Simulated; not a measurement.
Results of a calculation; reference values are marked as such.
Sg3+, configuration [Rn] 5f14 6d3.

Code: a radial shooting solver on a logarithmic mesh with Libxc functionals. Model: Dirac Kohn-Sham, LDA (Slater exchange, Perdew-Wang correlation), spin-unpolarised, spherical densities, finite nucleus; open shells fill j = l - 1/2 first; Fermi nuclear charge, rms radius 5.97 fm (estimated from 0.836 A^(1/3) + 0.57 fm).

Energy parts (eV):
| part | energy |
|---|---|
| total | -1108163.72 |
| kinetic | 1493994.28 |
| electron-nucleus | -2985679.36 |
| Hartree | 400075.59 |
| exchange-correlation | -16554.23 |

Orbitals (lengths in bohr, moments of r in powers of bohr):
orbital  occ.  eigenvalue (eV)      <r>   <1/r>       <r^4>
1s1/2       2        -165026.9  0.01089   162.4   8.846e-08
2s1/2       2        -32677.32  0.04473   42.67  0.00001103
2p1/2       2        -31755.99  0.03524   42.96   5.931e-06
2p3/2       4        -23793.79  0.04758   26.91  0.00001510
3s1/2       2        -8629.631   0.1177   15.17   0.0003939
3p1/2       2        -8187.119   0.1093   15.16   0.0003222
3p3/2       4        -6286.659   0.1313   10.88   0.0006326
3d3/2       4        -5589.235   0.1122   10.78   0.0003854
3d5/2       6        -5242.470   0.1184   10.07   0.0004607
4s1/2       2        -2398.390   0.2530   6.493    0.007515
4p1/2       2        -2186.522   0.2489   6.404    0.007336
4p3/2       4        -1657.119   0.2900   4.939     0.01322
4d3/2       4        -1324.103   0.2822   4.773     0.01281
4d5/2       6        -1233.840   0.2935   4.519     0.01486
4f5/2       6        -794.9776   0.2738   4.297     0.01286
4f7/2       8        -769.0683   0.2792   4.203     0.01378
5s1/2       2        -602.2694   0.5063   2.984      0.1148
5p1/2       2        -510.7773   0.5175   2.878      0.1285
5p3/2       4        -365.5807   0.6018   2.307      0.2346
5d3/2       4        -231.8562   0.6468   2.094      0.3351
5d5/2       6        -210.7693   0.6741   1.988      0.3961
6s1/2       2        -117.3348    1.083   1.268       2.439
6p1/2       2         -87.6074    1.179   1.150       3.555
6p3/2       4         -62.2004    1.429  0.9080       7.744
5f5/2       6         -58.6283   0.8518   1.543       1.358
5f7/2       8         -54.9112   0.8756   1.499       1.538
6d3/2       3         -30.1526    1.930  0.6578       28.67
6d5/2       0         -28.2797    2.034  0.6200       35.15

The highest occupied level is 6d3/2 at -30.153 eV. The electron density at the nucleus is 2.043e+07 e/bohr^3. Summed over all electrons, <r^2> = 51.07 bohr^2, which gives a Langevin (diamagnetic) susceptibility term of -40.4 x 10^-6 cm^3/mol.

The calculation behind this took 0.27 s on one thread (processor not recorded).
